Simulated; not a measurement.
**Abstraction of H: C2H2O + Si(CH3)Cl2 → C2HO + SiH(CH3)Cl2**

Gas-phase species: C2H2O (ethynol) `C#CO`, singlet; Si(CH3)Cl2, doublet; C2HO `C#C[O]`, doublet; SiH(CH3)Cl2 (methyldichlorosilane), singlet. A radical takes H: the energy is the difference in strength between the O–H bond broken and the Si–H bond made.

Shapes, held fixed at every level: PBE0-D4/def2-TZVP. Programs: an electronic-structure code. The zero-point and thermal change to 298 K, harmonic and unscaled (PBE0-D4/def2-TZVP), is -10.9 kJ/mol.

```tsv
level	kind	ΔH(298 K) (kJ/mol)	less CCSD(T)/CBS estimate	core time (sum over the molecules)
SPW92/def2-TZVPP	LDA	-71.9	+13.2	11 s
B3LYP-D4/def2-TZVPP	global hybrid	-99.5	-14.4	30 s
BHLYP-D4/def2-TZVPP	global hybrid	-98.5	-13.4	27 s
PBE0-D4/def2-TZVPP	global hybrid	-90.9	-5.8	24 s
wB97X-V/def2-TZVPP	range-separated hybrid	-101.6	-16.5	60 s
B2PLYP/def2-TZVPP	double hybrid	-95.5	-10.4	35 s
CCSD/def2-TZVPP	coupled cluster or CI	-89.6	-4.5	–
CCSD(T)/CBS estimate	coupled cluster or CI	-85.1	0.0	–
```

The highest level, CCSD(T)/CBS estimate, gives ΔH(298 K) = -85.1 kJ/mol; the levels span -101.6 to -71.9. The column of differences is taken from that level and isn't an error. No measured value is set beside it here. Spin contamination: C2HO (⟨S²⟩ up to 0.81). Open shells run unrestricted. The CBS estimate extrapolates MP2 from def2-TZVPP and def2-QZVPP and adds CCSD(T) − MP2 in the triple-zeta set, cores frozen. Core time is wall time times threads, on shared x86 and Arm servers, and rough.

Cost: 36 timed runs behind this (inputs of 4 to 8 atoms) took 0.25 s to 1.9 min of wall time each (median 3.7 s), on 2 to 4 threads of Arm Neoverse V2 or Intel Xeon 6975P-C (where recorded). For example: PBE0-D4/def2-TZVPP single point (4 runs, 4 to 8 atoms), 0.45 to 3.6 s each; CCSD(T)/def2-QZVPP single point (2 runs, 4 to 5 atoms), 33 to 97 s each. This isn't a like-for-like benchmark. Some hosts were shared, and the program was a development build.
